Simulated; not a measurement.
The gradient vanishes at this geometry of AlHCl (point group C∞v).

```xyz
3

Al     0.0000     0.0000     0.1518
H      0.0000     0.0000     1.8927
Cl     0.0000     0.0000    -2.0446
```
Charge 0, spin multiplicity 2.

### Question
Is this stationary point a minimum or a saddle point for PBE/def2-TZVP, unrestricted as run? Give the evidence from the Hessian.

### Answer
Saddle of order 2, 992i, 992i cm⁻¹. Harmonic wavenumbers (cm⁻¹): 992i, 992i, 407, 1260. The lowest imaginary mode moves mainly H2. Stepping along it and relaxing lowers the energy by 23.3 kcal/mol: the bonds are kept, in a shape that is bent, 115° (that point against this one: Al–H 1.62 against 1.74 Å; Al–Cl 2.13 against 2.20 Å; sorted bond angles differing by up to 65°), and the point group is then Cs (minimum). At the final point <S²> = 0.75.
